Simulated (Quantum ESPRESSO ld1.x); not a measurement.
Results of a calculation; reference values are marked as such.
All-electron atom: a nucleus of charge 96.7 with 96 electrons in [Rn] 5f9 7s1.

Code: ld1.x of Quantum ESPRESSO 7.5. Model: scalar-relativistic Kohn-Sham, LDA (Slater exchange, Perdew-Zunger correlation), spin-polarised, spherical densities, point nucleus; open shells are filled with parallel spins first.

Energy parts (eV):
part                      energy
total                  -865449.0
kinetic                1043315.7
electron-nucleus      -2214703.5
Hartree                 319598.8
exchange-correlation    -13660.0

Orbitals (lengths in bohr, moments of r in powers of bohr; <r^-3> diverges for s and p1/2):
orbital  occ.  eigenvalue (eV)       <r^4>      <r>  <r^-3>
1s up       1          -131254   1.488e-07  0.01264       -
1s down     1          -131254   1.488e-07  0.01264       -
2s up       1         -25022.3  0.00001989  0.05304       -
2s down     1         -25022.3  0.00001989  0.05304       -
2p up       3         -20380.5  0.00001917  0.05020   58910
2p down     3         -20380.4  0.00001917  0.05020   58910
3s up       1         -6418.75   0.0007005   0.1371       -
3s down     1         -6418.19   0.0007004   0.1371       -
3p up       3         -5146.86   0.0008720   0.1426   14570
3p down     3         -5146.28   0.0008719   0.1426   14570
3d up       5         -4133.36   0.0006776   0.1300    1543
3d down     5         -4132.89   0.0006775   0.1300    1543
4s up       1         -1682.94     0.01381   0.2952       -
4s down     1         -1682.53     0.01381   0.2952       -
4p up       3         -1268.72     0.01975   0.3205    3937
4p down     3         -1268.34     0.01974   0.3205    3936
4d up       5         -883.501     0.02443   0.3316   383.5
4d down     5         -883.079     0.02440   0.3315   383.5
4f up       7         -485.577     0.02594   0.3234   87.55
4f down     7         -484.992     0.02587   0.3233   87.56
5s up       1         -384.213      0.2330   0.6043       -
5s down     1         -382.445      0.2316   0.6034       -
5p up       3         -252.879      0.3929   0.6840   988.8
5p down     3         -250.677      0.3905   0.6829   994.3
5d up       5         -123.615      0.7792   0.7954   79.78
5d down     5         -121.056      0.7765   0.7941   80.29
5f up       7          -7.6027       10.92    1.267   8.461
5f down     2          -5.1546       15.31    1.315   8.188
6s up       1         -58.2546       5.770    1.336       -
6s down     1         -55.8687       5.937    1.344       -
6p up       3         -27.8980       16.31    1.697   147.4
6p down     3         -26.0780       17.15    1.716   142.1
7s up       1          -7.7972       358.4    3.704       -
7s down     0          -6.8513       416.2    3.813       -

The highest occupied level is 5f down at -5.155 eV. The configuration is held as typed, so some empty levels lie below it. Summed over all electrons, <r^2> = 73.40 bohr^2, which gives a Langevin (diamagnetic) susceptibility term of -58.1 x 10^-6 cm^3/mol. Spin moment in Bohr magnetons: 6.

The run behind this needed 2.5 s of wall time on one thread (processor not recorded).
